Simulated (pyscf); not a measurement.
Structures and frequencies: ωB97X-D3(BJ)/def2-SVP in PySCF. Correlated levels are frozen-core, on RHF or UHF. ΔMP2 is the change of the MP2 total energy from the triple- to the quadruple-zeta basis.

**Question.** F–Ga [singlet] + HO–SiH₃ → HO–Ga(F)–SiH₃
Surface: singlet. Broken: O–Si. Formed: Ga–O, Ga–Si. Give ΔE‡ and ΔE from CCSD(T)/def2-TZVPP + ΔMP2(QZVPP), relative to the separated reactants.

**Answer.** ΔE‡ = 1.31 eV, ΔE = +0.09 eV. Zero-point energy shifts the barrier by 0.00 eV. It is an insertion, with an imaginary mode of 213i cm⁻¹ at the saddle. The structure used for HO–Ga(F)–SiH₃ keeps one soft imaginary mode (28i cm⁻¹), so it is not a fully relaxed minimum. On the reactant side the descent ends in a bound adduct, 0.44 eV under the separated species and 1.55 eV under the saddle at ωB97X-D3(BJ)/def2-TZVP. At ωB97X-D3(BJ)/def2-TZVP the barrier from the zero used here is 1.11 eV. HO–Ga(F)–SiH₃ lies 0.77 eV over its isomer F–GaH–O–SiH₃ (electronic energy, ωB97M-D3(BJ)/def2-TZVP). One saddle was located; it need not be the lowest between these sides. The CCSD(T) − MP2 part came from the unnamed code, without density fitting, on the same reference. The frozen core leaves the outer d or s,p core shells of the metals and heavy elements correlated in the MP2 and CC values, and def2-TZVPP describes them poorly, which can shift differences by a few kcal/mol. Elements up to Kr have no core potential and no relativistic terms here.
